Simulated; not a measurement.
All-electron atom: Cd2+ in [Ar] 3d10 4s2 4p5.5 4d10 5s0.5 (fractional occupations, a model configuration). Calculated with a radial shooting solver on a logarithmic mesh with Libxc functionals: scalar-relativistic Kohn-Sham, exchange-only B88, spin-polarised, spherical densities, finite nucleus; open shells are filled with parallel spins first (spin-orbit coupling, left out, can overturn this in heavy ions); Fermi nuclear charge, rms radius 4.6087 fm.

Local quantities along the radius. ELF = 1/(1 + alpha^2) is the electron localisation function; alpha = (tau - tau_W)/tau_unif compares the Pauli kinetic energy density with that of the uniform gas (summed over spins); s = |grad rho|/(2 (3 pi^2)^(1/3) rho^(4/3)) is the reduced gradient. tau is taken from the large components.

| r (bohr) | ELF | alpha | s |
|---|---|---|---|
| 0.002132 | 0.999 | 0.02370 | 0.5675 |
| 0.002443 | 0.999 | 0.02439 | 0.5485 |
| 0.002821 | 0.999 | 0.02537 | 0.5323 |
| 0.003258 | 0.999 | 0.02667 | 0.5199 |
| 0.003732 | 0.999 | 0.02824 | 0.5113 |
| 0.00431 | 0.999 | 0.03038 | 0.5056 |
| 0.004978 | 0.999 | 0.03315 | 0.5030 |
| 0.005749 | 0.999 | 0.03675 | 0.5038 |
| 0.006587 | 0.998 | 0.04116 | 0.5075 |
| 0.007607 | 0.998 | 0.04733 | 0.5149 |
| 0.008785 | 0.997 | 0.05565 | 0.5260 |
| 0.01006 | 0.996 | 0.06637 | 0.5400 |
| 0.01162 | 0.993 | 0.08219 | 0.5591 |
| 0.01342 | 0.989 | 0.1050 | 0.5828 |
| 0.0155 | 0.981 | 0.1389 | 0.6111 |
| 0.01776 | 0.966 | 0.1869 | 0.6417 |
| 0.02051 | 0.934 | 0.2650 | 0.6764 |
| 0.02369 | 0.869 | 0.3876 | 0.7092 |
| 0.02714 | 0.759 | 0.5638 | 0.7304 |
| 0.03134 | 0.592 | 0.8301 | 0.7280 |
| 0.0362 | 0.429 | 1.154 | 0.6812 |
| 0.04181 | 0.331 | 1.420 | 0.5807 |
| 0.0479 | 0.317 | 1.469 | 0.4567 |
| 0.05531 | 0.381 | 1.276 | 0.3434 |
| 0.06388 | 0.510 | 0.9807 | 0.2878 |
| 0.07319 | 0.640 | 0.7495 | 0.2909 |
| 0.08452 | 0.732 | 0.6048 | 0.3354 |
| 0.09761 | 0.759 | 0.5630 | 0.4036 |
| 0.1127 | 0.715 | 0.6313 | 0.4784 |
| 0.1292 | 0.593 | 0.8290 | 0.5313 |
| 0.1492 | 0.415 | 1.187 | 0.5239 |
| 0.1723 | 0.313 | 1.483 | 0.4158 |
| 0.1974 | 0.344 | 1.379 | 0.2797 |
| 0.2279 | 0.499 | 1.002 | 0.2151 |
| 0.2632 | 0.669 | 0.7037 | 0.2521 |
| 0.304 | 0.758 | 0.5650 | 0.3503 |
| 0.3483 | 0.763 | 0.5572 | 0.4770 |
| 0.4022 | 0.664 | 0.7116 | 0.6332 |
| 0.4645 | 0.410 | 1.200 | 0.7506 |
| 0.5322 | 0.206 | 1.961 | 0.6646 |
| 0.6146 | 0.216 | 1.904 | 0.3576 |
| 0.7098 | 0.458 | 1.087 | 0.2127 |
| 0.8198 | 0.689 | 0.6719 | 0.2721 |
| 0.9392 | 0.752 | 0.5745 | 0.3885 |
| 1.085 | 0.727 | 0.6133 | 0.5277 |
| 1.253 | 0.639 | 0.7510 | 0.6794 |
| 1.435 | 0.513 | 0.9746 | 0.8395 |
| 1.657 | 0.364 | 1.322 | 1.035 |
| 1.914 | 0.240 | 1.778 | 1.273 |
| 2.211 | 0.159 | 2.302 | 1.580 |
| 2.533 | 0.113 | 2.795 | 1.982 |
| 2.925 | 0.086 | 3.262 | 2.611 |
| 3.378 | 0.069 | 3.683 | 3.613 |
| 3.87 | 0.055 | 4.144 | 5.188 |
| 4.469 | 0.040 | 4.906 | 8.145 |
| 5.162 | 0.024 | 6.338 | 13.86 |
| 5.961 | 0.011 | 9.277 | 25.84 |
| 6.83 | 0.004 | 15.37 | 51.24 |

On this mesh the ELF has minima near r = 0.048, 0.17, 0.53 bohr, which separate the shells, and maxima near 0.098 (0.76), 0.35 (0.76), 0.94 (0.75).

Self-consistent cycle (total energy in hartree, residual of the potential): 1: -5585.118583, 8e+00; 2: -5589.399079, 4e+00; 3: -5590.549165, 5e-01; 4: -5590.551659, 5e-01; 5: -5590.590057, 2e-02; 6: -5590.590342, 8e-03; 7: -5590.590332, 1e-04; 8: -5590.590328, 3e-04; 9: -5590.590328, 2e-04; 10: -5590.590328, 2e-04; 11: -5590.590328, 4e-05; 12: -5590.590328, 1e-06; 13: -5590.590328, 5e-07; 14: -5590.590328, 4e-08; 15: -5590.590328, 5e-08; 16: -5590.590328, 2e-08; 17: -5590.590328, 1e-08; 18: -5590.590328, 1e-09.

Cost: the run behind this took 0.22 s on one thread of Arm Neoverse V2. The host was shared with other jobs, which can slow a run.
